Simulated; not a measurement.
Neutral thorium inside a hard spherical wall (all orbitals vanish at R), configuration held at [Rn] 6d2 7s2 and not refilled when levels cross. Method: scalar-relativistic Kohn-Sham, r2SCAN, spin-polarised, spherical densities, finite nucleus; open shells are filled with parallel spins first (spin-orbit coupling, left out, can overturn this in heavy ions); meta-GGA in the generalised Kohn-Sham scheme; Fermi nuclear charge, rms radius 5.7848 fm; computed with a radial shooting solver on a logarithmic mesh with Libxc functionals. Eigenvalues in eV for spin up, with the zero of energy where the potential of the charges vanishes at infinity; a dash marks a level that is unbound or too diffuse for the functional's potential to be trusted. A positive occupied level is held by the wall or, in an anion where self-interaction has pushed it up, behind a barrier. The pressure on the wall is -dE/dV.

R (bohr)  E (hartree)  kinetic (hartree)    e(6s)    e(6p)   e(7s)   e(6d)  e(7p, empty)  e(7d, empty)  pressure (GPa)
free      -26436.6301          30783.561  -46.945  -24.387  -4.870  -3.568        -1.190             -               0
20        -26436.6301          30783.561  -46.945  -24.387  -4.870  -3.568        -1.189             -        < 0.0001
10        -26436.6277          30783.585  -46.802  -24.248  -4.761  -3.448        -0.876         3.470          0.0588
8         -26436.6106          30783.710  -46.245  -23.716  -4.298  -2.989         0.081         6.418           0.718
6         -26436.4777          30784.408  -44.109  -21.744  -1.934  -1.104         4.287        15.326            10.2
5         -26436.1835          30785.727  -41.500  -19.396   2.193   1.606        10.926        26.656            46.4
3.5       -26433.6799          30796.130  -30.810   -8.927  28.645  16.336        47.522        77.427             812
3         -26430.3019          30809.035  -21.754    1.387  57.232  31.462        83.306        122.15            2650
2.5       -26421.7119          30839.360   -3.645   23.912  117.88  63.979        155.23        207.26           10200
2         -26396.4785          30922.515   42.974   83.388  261.29  144.02        317.92        389.71           50700

Timing: 10 timed runs behind this took 0.29 to 0.48 s of wall time each (median 0.35 s), on one thread (processor not recorded).
